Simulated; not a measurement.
CH$_{5}$BOSi at its PBE0-D4/def2-TZVP geometry, where that method's forces vanish. The species carries charge 0 and has multiplicity 1. The bonds changed during the relaxation, so this is another structure than the one it started from.

```json
{"atom": "B1", "x (Å)": "0.980", "y (Å)": "-0.214", "z (Å)": "0.372"}
{"atom": "C2", "x (Å)": "0.439", "y (Å)": "-0.018", "z (Å)": "-1.076"}
{"atom": "O3", "x (Å)": "-0.770", "y (Å)": "0.422", "z (Å)": "-1.089"}
{"atom": "Si4", "x (Å)": "-0.992", "y (Å)": "0.033", "z (Å)": "0.666"}
{"atom": "H5", "x (Å)": "1.366", "y (Å)": "0.920", "z (Å)": "0.625"}
{"atom": "H6", "x (Å)": "1.758", "y (Å)": "-1.075", "z (Å)": "0.658"}
{"atom": "H7", "x (Å)": "0.873", "y (Å)": "-0.171", "z (Å)": "-2.073"}
{"atom": "H8", "x (Å)": "-1.683", "y (Å)": "1.190", "z (Å)": "1.299"}
{"atom": "H9", "x (Å)": "-1.971", "y (Å)": "-1.085", "z (Å)": "0.617"}
```

**Question.** For each bond, give half the difference of the two atoms' forces along it (eV/Å; positive pushes the atoms apart) under PBE-D4, r2SCAN-D4, B3LYP-D4, ωB97M-V in def2-TZVPP. (An estimate is asked.)

**Answer.** The calculation gave: 
| bond | length (Å) | PBE-D4 | r2SCAN-D4 | B3LYP-D4 | ωB97M-V |
| --- | --- | --- | --- | --- | --- |
| B1–C2 | 1.558 | -0.31 | -0.15 | 0.12 | 0.26 |
| B1–Si4 | 2.009 | 0.02 | 0.04 | 0.28 | 0.16 |
| B1–H5 | 1.224 | 0.11 | 0.01 | -0.10 | -0.16 |
| B1–H6 | 1.196 | 0.03 | -0.05 | -0.11 | -0.12 |
| C2–O3 | 1.286 | 0.98 | 0.56 | 0.28 | 0.03 |
| C2–Si4 | 2.254 | 0.26 | 0.11 | 0.43 | 0.30 |
| C2–H7 | 1.099 | 0.05 | -0.03 | -0.23 | -0.22 |
| O3–Si4 | 1.811 | 0.32 | 0.03 | 0.19 | 0.16 |
| Si4–H8 | 1.489 | 0.05 | -0.02 | -0.17 | -0.16 |
| Si4–H9 | 1.487 | 0.10 | -0.01 | -0.15 | -0.17 |

B3LYP here is the variant with VWN-RPA as its local correlation; programs differ in this.

Program: an electronic-structure code.

Wall times of runs on this molecule (9 atoms): PBE0-D4/def2-TZVPP single point, 2.6 s; PBE-D4/def2-TZVPP single point, 2.9 s; r2SCAN-D4/def2-TZVPP single point, 5.5 s; B97M-V/def2-TZVPP single point, 8.5 s; PBE0-D4/def2-TZVP relaxation, 44 s; PBE0-D4/def2-TZVP vibrational analysis, 2 min. They ran on 2 threads of Intel Xeon 6975P-C. The hosts were shared with other jobs. The program was a development build.
